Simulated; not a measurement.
Results of a calculation; reference values are marked as such.
All-electron atom: Am I in [Rn] 5f7 7s1 7f1 (not the ground configuration). Level of theory: non-relativistic Kohn-Sham, r2SCAN, spin-unpolarised, spherical densities, point nucleus; meta-GGA in the generalised Kohn-Sham scheme; relativity is left out, which matters for an element this heavy (a radial shooting solver on a logarithmic mesh with Libxc functionals).

Radial electron density D(r) = 4 pi r^2 rho(r):

| r (bohr) | D(r) (e/bohr) |
|---|---|
| 0.001675 | 15.88 |
| 0.002029 | 21.80 |
| 0.002458 | 29.50 |
| 0.002979 | 39.25 |
| 0.003609 | 51.15 |
| 0.004373 | 65.02 |
| 0.005299 | 80.22 |
| 0.006421 | 95.54 |
| 0.00778 | 109.2 |
| 0.009427 | 119.0 |
| 0.01133 | 123.3 |
| 0.01373 | 122.3 |
| 0.01664 | 117.7 |
| 0.02016 | 114.7 |
| 0.02442 | 119.3 |
| 0.02959 | 134.5 |
| 0.03586 | 156.5 |
| 0.04345 | 174.3 |
| 0.05264 | 176.7 |
| 0.06379 | 164.4 |
| 0.07729 | 152.9 |
| 0.09365 | 158.0 |
| 0.1135 | 172.1 |
| 0.1375 | 168.7 |
| 0.1666 | 140.1 |
| 0.2019 | 116.6 |
| 0.2446 | 122.3 |
| 0.2963 | 130.8 |
| 0.3591 | 106.9 |
| 0.4351 | 65.53 |
| 0.5272 | 43.71 |
| 0.6388 | 42.93 |
| 0.774 | 39.75 |
| 0.9378 | 28.07 |
| 1.136 | 17.61 |
| 1.377 | 12.37 |
| 1.668 | 9.134 |
| 2.021 | 5.724 |
| 2.449 | 2.791 |
| 2.968 | 1.131 |
| 3.596 | 0.5215 |
| 4.357 | 0.3370 |
| 5.237 | 0.2195 |
| 6.346 | 0.1062 |
| 7.689 | 0.04302 |
| 9.316 | 0.02604 |
| 11.29 | 0.02411 |
| 13.68 | 0.01622 |
| 16.57 | 0.003665 |
| 20.08 | 0.0008205 |
| 24.33 | 0.01792 |
| 29.48 | 0.04323 |
| 35.72 | 0.04636 |
| 43.28 | 0.01862 |
| 52.45 | 0.001793 |

D(r) has 6 maxima, at r = 0.0120, 0.0490, 0.123, 0.289, 0.665, 33.2 bohr, and minima at 0.0202, 0.0811, 0.212, 0.576 bohr, inside which lie 1.90, 11.46, 30.94, 62.39 electrons.

Time and hardware: the run behind this took 0.2 s (wall time) on one thread (processor not recorded).
